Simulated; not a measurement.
C₆H₆N₄Ni⁺, that is trans-Ni(CN)2(CNMe)2 with one electron fewer. The state is a doublet with charge 1. Geometry PBE-D4/def2-SVP.

```xyz
17

Ni    0.003    0.000   -0.001
C    -1.636   -0.703   -0.505
N    -2.686   -1.154   -0.830
C     0.509   -1.656    0.668
N     0.826   -2.697    1.089
C     1.208   -3.960    1.596
H     1.002   -3.992    2.685
H     2.292   -4.113    1.421
H     0.627   -4.754    1.085
C     1.641    0.705    0.505
N     2.694    1.156    0.825
C    -0.504    1.657   -0.669
N    -0.823    2.698   -1.088
C    -1.214    3.959   -1.594
H    -0.874    4.050   -2.646
H    -0.749    4.760   -0.986
H    -2.318    4.046   -1.554
```

The name describes the singlet; other states may take another shape.

Question: Estimate the α-spin orbital energies around the gap (eV) with PBE-D4/def2-TZVP, PBE0-D4/def2-TZVP.

Answer: 
```json
{"orbital": "HOMO−5", "PBE-D4/def2-TZVP": "-12.40", "PBE0-D4/def2-TZVP": "-14.18"}
{"orbital": "HOMO−4", "PBE-D4/def2-TZVP": "-12.37", "PBE0-D4/def2-TZVP": "-13.41"}
{"orbital": "HOMO−3", "PBE-D4/def2-TZVP": "-12.25", "PBE0-D4/def2-TZVP": "-13.32"}
{"orbital": "HOMO−2", "PBE-D4/def2-TZVP": "-12.20", "PBE0-D4/def2-TZVP": "-13.10"}
{"orbital": "HOMO−1", "PBE-D4/def2-TZVP": "-12.18", "PBE0-D4/def2-TZVP": "-13.08"}
{"orbital": "HOMO", "PBE-D4/def2-TZVP": "-12.06", "PBE0-D4/def2-TZVP": "-13.05"}
{"orbital": "LUMO", "PBE-D4/def2-TZVP": "-8.13", "PBE0-D4/def2-TZVP": "-7.95"}
{"orbital": "LUMO+1", "PBE-D4/def2-TZVP": "-7.42", "PBE0-D4/def2-TZVP": "-6.95"}
{"orbital": "LUMO+2", "PBE-D4/def2-TZVP": "-6.11", "PBE0-D4/def2-TZVP": "-5.43"}
{"orbital": "LUMO+3", "PBE-D4/def2-TZVP": "-5.75", "PBE0-D4/def2-TZVP": "-5.22"}
{"orbital": "LUMO+4", "PBE-D4/def2-TZVP": "-5.61", "PBE0-D4/def2-TZVP": "-4.79"}
{"orbital": "LUMO+5", "PBE-D4/def2-TZVP": "-4.69", "PBE0-D4/def2-TZVP": "-3.32"}
{"orbital": "β HOMO", "PBE-D4/def2-TZVP": "-11.89", "PBE0-D4/def2-TZVP": "-13.06"}
{"orbital": "β LUMO", "PBE-D4/def2-TZVP": "-11.45", "PBE0-D4/def2-TZVP": "-9.96"}
```

Wall times with 17 atoms in the input: PBE-D4/def2-TZVP single point, 8 s; PBE0-D4/def2-TZVP single point, 12 s. They ran on one NVIDIA H100 GPU, with 2 threads of AMD EPYC 7R13. Launch command: `dft run in.yaml --threads 2 --pin off --events-out ev --progress --plain --max-ram 22528MiB --backend cuda --devices 0, --max-vram 18GiB`. The times give a sense of scale, and aren't a controlled comparison. The hosts and some GPUs were shared, so the times are rough. The program was a development build.
